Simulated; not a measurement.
The ruthenium ion Ru+, 43 electrons, occupied as [Kr] 4d6 5s1 (not the ground configuration). All-electron calculation, non-relativistic Kohn-Sham, PBEsol, spin-polarised, spherical densities, point nucleus; open shells are filled with parallel spins first (spin-orbit coupling, left out, can overturn this in heavy ions); relativity is left out, which matters for an element this heavy. Program: a radial shooting solver on a logarithmic mesh with Libxc functionals.

Radial electron density D(r) = 4 pi r^2 rho(r):

| r (bohr) | D(r) (e/bohr) | spin D(r) |
|---|---|---|
| 0.001145 | 0.8859 | 0.000122 |
| 0.001539 | 1.547 | 0.000213 |
| 0.002053 | 2.630 | 0.000362 |
| 0.00276 | 4.467 | 0.000614 |
| 0.003711 | 7.427 | 0.00102 |
| 0.004989 | 12.00 | 0.00163 |
| 0.006654 | 18.44 | 0.00247 |
| 0.008946 | 27.28 | 0.00355 |
| 0.01203 | 37.71 | 0.00462 |
| 0.01617 | 47.70 | 0.00516 |
| 0.02157 | 53.87 | 0.00437 |
| 0.029 | 53.91 | 0.00170 |
| 0.03899 | 49.16 | -0.00117 |
| 0.052 | 47.23 | 0.00250 |
| 0.06991 | 55.12 | 0.0280 |
| 0.09399 | 67.03 | 0.100 |
| 0.1264 | 65.71 | 0.250 |
| 0.1685 | 50.98 | 0.481 |
| 0.2266 | 45.71 | 0.695 |
| 0.3047 | 53.59 | 0.589 |
| 0.4096 | 45.22 | 0.121 |
| 0.5463 | 22.84 | 0.0955 |
| 0.7345 | 13.25 | 1.24 |
| 0.9875 | 14.08 | 2.66 |
| 1.328 | 10.17 | 2.86 |
| 1.771 | 4.718 | 2.09 |
| 2.381 | 1.816 | 1.21 |
| 3.201 | 0.6607 | 0.544 |
| 4.269 | 0.1753 | 0.158 |
| 5.74 | 0.02347 | 0.0222 |
| 7.717 | 0.001183 | 0.00115 |

D(r) has 4 maxima, at r = 0.0249, 0.107, 0.322, 0.956 bohr, and minima at 0.0488, 0.211, 0.752 bohr, inside which lie 2.04, 11.23, 29.08 electrons.

Cost: the calculation behind this took 0.19 s (wall time) on one thread (processor not recorded).
